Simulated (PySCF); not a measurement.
Intended: H6Cl2Si3 (SMILES [SiH3][SiH2][SiH](Cl)Cl), singlet, geometry from GFN2-xTB, WB97X/6-31G in PySCF.

The PySCF input:
```python
from pyscf import gto, scf, dft

mol = gto.M(
    atom='''
Si   -2.704365   -0.410436    0.256050
Si   -0.980668   -0.379686   -1.307375
Si    1.118559    0.114422   -0.447635
Cl    1.056653    1.932971    0.469580
Cl    1.592708   -1.249937    0.989677
H    -2.451835   -1.392451    1.313571
H    -3.997119   -0.752152   -0.344761
H    -2.865820    0.894426    0.902367
H    -1.240601    0.587265   -2.386404
H    -0.862727   -1.665599   -2.014074
H     2.309586    0.176734   -1.292629
''',
    basis='6-31g',
    charge=0,
    spin=0,
    verbose=3,
)

mf = dft.RKS(mol)
mf.xc = 'wb97x'
mf.omega = 0
mf.kernel()
```

It wrote (shortened):

```
converged SCF energy = -1881.88195675532
```

**Question.** What went wrong, and how is it mended?

**Answer.** mf.omega = 0 was set on a range-separated functional. The run ends without an error, but with the wrong result: -1881.88196 Eh against -1792.31142 Eh for the correct input (-89.57 Eh). Mend: drop the line.
```diff
 mf.xc = 'wb97x'
-mf.omega = 0
 mf.kernel()
```
